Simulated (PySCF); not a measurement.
$^{29}$Si chemical shifts

Theoretical values (PySCF 2.14.0 with density-fitted response routines): shielding tensors at PBE0/pcSseg-1 (GIAO), geometry: GFN2-xTB. Non-relativistic, in vacuum, a single conformation, rapidly exchanging positions averaged.

Shieldings were converted by a linear fit to measured shifts: $^{29}$Si (scatter 8.9 ppm rms, 25.8 ppm with the 6 outliers that the fit left out vs TMS, solution or neat liquid). Occasional misses reach two or three times the rms, and more in compound classes unlike the fitted ones.

Question: Give the $^{29}$Si shifts of `C#C[SiH2]N(C[SiH3])[SiH2][SiH2]Cl`, `C#CC[Si@@H](O)O[SiH3]`, `N#C[SiH2]/C=C1C=CC\1=C/F`, `C=C[Si@@H](Cl)N1[SiH2]C[SiH2][SiH2]1`, `N#C[SiH2]/C=C1C=CC/1=C\F`.

Answer: 
```tsv
compound	environment	δ (ppm)
[CH:1]#[C:2][SiH2:3][N:4]([CH2:5][SiH3:6])[SiH2:7][SiH2:8][Cl:9]	Si8: silicon bonded to Cl, Si, 2 H	-36.7
[CH:1]#[C:2][SiH2:3][N:4]([CH2:5][SiH3:6])[SiH2:7][SiH2:8][Cl:9]	Si7: silicon bonded to N, Si, 2 H	-46.2
[CH:1]#[C:2][SiH2:3][N:4]([CH2:5][SiH3:6])[SiH2:7][SiH2:8][Cl:9]	Si3: silicon bonded to C, N, 2 H	-48.1
[CH:1]#[C:2][SiH2:3][N:4]([CH2:5][SiH3:6])[SiH2:7][SiH2:8][Cl:9]	Si6: silicon bonded to C, 3 H	-78.9
[CH:1]#[C:2][CH2:3][Si@@H:4]([OH:5])[O:6][SiH3:7]	Si4: silicon bonded to C, 2 O, H	-36.1
[CH:1]#[C:2][CH2:3][Si@@H:4]([OH:5])[O:6][SiH3:7]	Si7: silicon bonded to O, 3 H	-42.0
N#C[SiH2]/C=C1C=CC\1=C/F	silicon bonded to 2 C, 2 H	-72.5
[CH2:1]=[CH:2][Si@@H:3]([Cl:4])[N:5]1[SiH2:6][CH2:7][SiH2:8][SiH2:9]1	Si3: silicon bonded to C, Cl, N, H	-17.7
[CH2:1]=[CH:2][Si@@H:3]([Cl:4])[N:5]1[SiH2:6][CH2:7][SiH2:8][SiH2:9]1	Si6: silicon bonded to C, N, 2 H, in a 5-membered ring	-18.9
[CH2:1]=[CH:2][Si@@H:3]([Cl:4])[N:5]1[SiH2:6][CH2:7][SiH2:8][SiH2:9]1	Si9: silicon bonded to N, Si, 2 H, in a 5-membered ring	-46.1
[CH2:1]=[CH:2][Si@@H:3]([Cl:4])[N:5]1[SiH2:6][CH2:7][SiH2:8][SiH2:9]1	Si8: silicon bonded to C, Si, 2 H, in a 5-membered ring	-65.9
N#C[SiH2]/C=C1C=CC/1=C\F	silicon bonded to 2 C, 2 H	-75.1
```

Question: Match the shifts 9.5, 1.3, -52.8, -68.9 ppm to `CC/C=C1/C[Si@@H](F)[C@H]1Cl`, `C=C(F)C/C(Cl)=C\C[SiH3]`, `CC/C=C1/C[Si@@H](F)[C@@H]1Cl`, `N#C/C=C1C=C/C(=C/F)[SiH2]\1`.

Answer: 9.5: CC/C=C1/C[Si@@H](F)[C@@H]1Cl (silicon bonded to 2 C, F, H, in a 4-membered ring); 1.3: CC/C=C1/C[Si@@H](F)[C@H]1Cl (silicon bonded to 2 C, F, H, in a 4-membered ring); -52.8: N#C/C=C1C=C/C(=C/F)[SiH2]\1 (silicon bonded to 2 C, 2 H, in a 5-membered ring); -68.9: C=C(F)C/C(Cl)=C\C[SiH3] (silicon bonded to C, 3 H).

Cost: 9 timed runs behind this (PBE0/pcSseg-1 NMR shielding; inputs of 15 to 21 atoms) took 57 s to 1.9 min of wall time each (median 1.7 min), on one thread of Arm Neoverse N1. The hosts were shared with other jobs.
